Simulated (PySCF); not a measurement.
Geometries of 3 isomers of C2H9BSi, from PBE0-D3(BJ)/def2-SVP geometry optimisation, gas phase (PySCF 2.14.0). One conformer each, no zero-point energy, no frequencies.

Question: Which is lowest in electronic energy at this level?
A.
```xyz
13
angstrom
B     -1.692    0.437   -0.583
C     -0.818   -0.708    0.001
C      0.640   -0.835   -0.440
Si     1.750    0.492    0.313
H     -1.357    1.037   -1.581
H     -2.773    0.679   -0.095
H     -1.417   -1.575   -0.374
H     -0.934   -0.791    1.096
H      0.718   -0.753   -1.537
H      1.062   -1.819   -0.172
H      1.761    0.373    1.805
H      3.155    0.371   -0.186
H      1.226    1.852   -0.033
```
B.
```xyz
13
angstrom
B      0.098    0.148   -0.009
C      1.664    0.181   -0.049
H      2.109    1.180   -0.179
H      2.071   -0.504   -0.812
H      2.026   -0.233    0.912
C     -0.724    1.483    0.022
H     -0.524    2.014   -0.928
H     -0.327    2.154    0.806
H     -1.812    1.396    0.144
Si    -0.906   -1.623    0.021
H     -1.724   -1.724    1.277
H     -0.045   -2.848   -0.057
H     -1.876   -1.678   -1.124
```
C.
```xyz
13
angstrom
C     -1.877    0.218    0.472
B     -0.817   -0.330   -0.540
C      0.550   -0.924   -0.112
Si     1.800    0.500   -0.080
H     -2.154    1.256    0.219
H     -2.811   -0.359    0.340
H     -1.587    0.172    1.532
H     -1.061   -0.239   -1.729
H      0.556   -1.344    0.907
H      0.965   -1.653   -0.828
H      1.380    1.549    0.900
H      3.144   -0.015    0.326
H      1.923    1.136   -1.427
```

Answer: C. That is `C([SiH3])BC`, 5.4 kcal/mol below the next.

| SMILES | atoms numbered as above | E (Eh) | relative (kcal/mol) | relative (kJ/mol) | dipole (D) |
| --- | --- | --- | --- | --- | --- |
| CBC[SiH3] | [CH3:1][BH:2][CH2:3][SiH3:4] | -395.54352 | 0.0 | 0.0 | 0.71 |
| CB(C)[SiH3] | – | -395.53493 | 5.4 | 22.6 | 1.53 |
| BCC[SiH3] | [BH2:1][CH2:2][CH2:3][SiH3:4] | -395.51159 | 20.0 | 83.9 | 1.18 |

Time and hardware: 3 timed runs behind this (PBE0-D3(BJ)/def2-SVP geometry optimisation; inputs of 13 atoms) took 22 to 59 s of wall time each, on one thread of various Arm Neoverse and Intel Xeon processors. The hosts were shared, so the times are rough.
